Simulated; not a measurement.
Reactions of `BCC(F)S`.

Isolated molecules relaxed with PBE0-D4/def2-TZVP; ΔE leaves out vibrations. CCSD(T)/CBS is the MP2 limit (def2-TZVPP, def2-QZVPP) plus CCSD(T) − MP2 in def2-TZVPP, frozen cores. This one scheme is used for every species. Functionals use def2-TZVPP. Elements past krypton have def2 core potentials. For Se, Te outer-core shells are correlated without core-valence functions, which leaves a few kJ/mol of doubt a bond. Scalar relativity is left out up to krypton. One conformer a species, not always the lowest. Close contacts that the SMILES don't draw, and that count in the energies: S···B 2.15 Å in `BCC(F)S`.

```
                                                        reaction  B2PLYP (eV)  ωB97X-V (eV)  PBE-D4 (eV)  CCSD(T)/CBS(def2) (eV)
                   `BCC(F)S` + `NB(O)Cl` → `BOB(N)Cl` + `CC(F)S`        -1.26         -1.17        -0.91                   -1.17
                  `BCC(F)S` + `O=C[SeH]` → `B[Se]C=O` + `CC(F)S`        -0.94         -0.85        -0.69                   -0.92
`BCC(F)S` + `[CH3][AlH][CH3]` → `B[CH2][Al]([CH3])[CH3]` + `FCS`        -0.74         -0.63        -0.54                   -0.68
              `BCC(F)S` + `C[SiH2]CF` → `B[SiH](C)CF` + `CC(F)S`         0.31          0.32         0.50                    0.33
                                   `BCC(F)S` + H₂ → `FCS` + `BC`        -0.56         -0.45        -0.20                   -0.41
                         `BCC(F)S` + `COCN` → `BNCOC` + `CC(F)S`        -1.53         -1.42        -1.22                   -1.43
                 `BCC(F)S` + `N=C[SeH]` → `BC/N=C/[SeH]` + `FCS`         0.32          0.39         0.57                    0.43
                          `BCC(F)S` + H₂Te → `FC(S)[TeH]` + `BC`         0.22          0.32         0.43                    0.25
                           `BCC(F)S` + `SBS` → `BSBS` + `CC(F)S`        -0.80         -0.72        -0.54                   -0.75
```

Largest T1 diagnostic: 0.016, for `B[Se]C=O`.

Wall-clock times of runs on species here (2 to 15 atoms): PBE-D4/def2-TZVPP single point (21 runs), 0.1 to 7.5 s each on 2 to 4 threads; CCSD(T)/def2-QZVPP single point (4 runs), 0.15 to 47 s each on 2 threads, plus one NVIDIA H100 GPU for 2 of the runs; MP2/def2-QZVPP single point (17 runs), 7 to 46 s each on 2 to 4 threads; PBE0-D4/def2-TZVP vibrational analysis (16 runs), 0.15 s to 4.3 min each on 2 to 4 threads. They ran on various AMD EPYC, Arm Neoverse and Intel Xeon processors (where recorded). Some hosts and some GPUs were shared, and the program was a development build.
